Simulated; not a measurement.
Ag(tmeda)(cat) (C₁₂H₂₀AgN₂O₂), 37 atoms. Hardware: 2 threads of AMD EPYC 7R13 on a shared host and a share (18 GiB) of an NVIDIA H100 80GB HBM3.

In the def2 sets Ag takes a core potential; there is no spin–orbit coupling. Correlated methods freeze 16 core orbitals; core or outer-core shells of Ag are correlated, in sets that lack core-valence functions. Single mean-field runs in def2-TZVP are fitted with def2-universal-jkfit.

**Question.** How many basis functions does each of these runs have, and roughly what does it cost? PBE-D4/def2-SVP, charge 0 doublet, relaxation, 30 steps; r2SCAN-D4/def2-TZVP, charge 0 doublet, energy, from earlier orbitals; PBE-D4/def2-SVP, charge 0 doublet, energy, from earlier orbitals; ωB97X-V/def2-TZVP, charge 0 doublet, energy, from earlier orbitals; PBE0-D4/def2-TZVP, charge 0 doublet, energy, from earlier orbitals; PBE0-D4/def2-SVP, charge 0 doublet, energy, from earlier orbitals; PBE-D4/def2-SVP, charge 0 doublet, energy with a search over starts; MP2/def2-SVP, charge 0 doublet, energy, from earlier orbitals; PBE-D4/def2-TZVP, charge 0 doublet, energy and forces, from earlier orbitals; RPA@PBE/def2-SVP, charge 0 doublet, energy, from earlier orbitals.

**Answer.** Other jobs shared the machine, so times can vary by a factor of up to 3.

| run | functions | fitting or Cholesky vectors | wall time | peak host memory (GiB) |
| --- | --- | --- | --- | --- |
| PBE0-D4/def2-SVP, charge 0 doublet, energy, from earlier orbitals | 355 | 3673 | 21 s | 1 |
| PBE-D4/def2-TZVP, charge 0 doublet, energy and forces, from earlier orbitals | 656 | 1823 | 23 s | 1.1 |
| PBE-D4/def2-SVP, charge 0 doublet, energy, from earlier orbitals | 355 | 3968 | 24 s | 1.1 |
| MP2/def2-SVP, charge 0 doublet, energy, from earlier orbitals | 355 | 3673 | 25 s | 0.93 |
| PBE0-D4/def2-TZVP, charge 0 doublet, energy, from earlier orbitals | 656 | 1823 | 28 s | 1.1 |
| PBE-D4/def2-SVP, charge 0 doublet, energy with a search over starts | 355 | 3968 | 30 s | 1.1 |
| r2SCAN-D4/def2-TZVP, charge 0 doublet, energy, from earlier orbitals | 656 | 1823 | 30 s | 1.3 |
| RPA@PBE/def2-SVP, charge 0 doublet, energy, from earlier orbitals | 355 | 3673 | 31 s | 1.9 |
| ωB97X-V/def2-TZVP, charge 0 doublet, energy, from earlier orbitals | 656 | 1823 | 37 s | 1.5 |
| PBE-D4/def2-SVP, charge 0 doublet, relaxation, 30 steps | 355 | 3968 | 5.7 min | 1 |
